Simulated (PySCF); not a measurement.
PySCF was given this input:
```python
from pyscf import gto, scf, dft

mol = gto.Mole()
mol.atom = '''
    C    -0.879269   -0.763397    0.048585
    C    -0.962022    0.564327   -0.254218
    N     0.318058    1.038099   -0.184916
    C     1.103340   -0.013495    0.152381
    N     0.411577   -1.105822    0.298599
    H    -1.662052   -1.492458    0.102696
    H    -1.792416    1.191529   -0.504419
    H     0.610086    1.986625   -0.353685
    H     2.164639    0.063751    0.279140
'''
mol.basis = '6-31g*'
mol.charge = 0
mol.spin = 0
mol.verbose = 4
mol.build()

mf = dft.RKS(mol)
mf.xc = 'lda,vwn'
mf.kernel()
```

Q: What does this run give for the HOMO-LUMO gap, number of basis functions, Mulliken (on the basis functions themselves) charges in atom order, nuclear repulsion energy, dipole moment, HOMO energy?

A: 
```yaml
HOMO-LUMO gap: 5.45 eV
number_of_basis_functions: 78
Mulliken (on the basis functions themselves) charges in atom order: C1 -0.10, C2 -0.03, N3 -0.50, C4 0.10, N5 -0.32, H6 0.15, H7 0.17, H8 0.35, H9 0.17
nuclear_repulsion_energy: 164.5706 Eh
dipole_moment: 3.70 D
HOMO energy: -5.44 eV
```
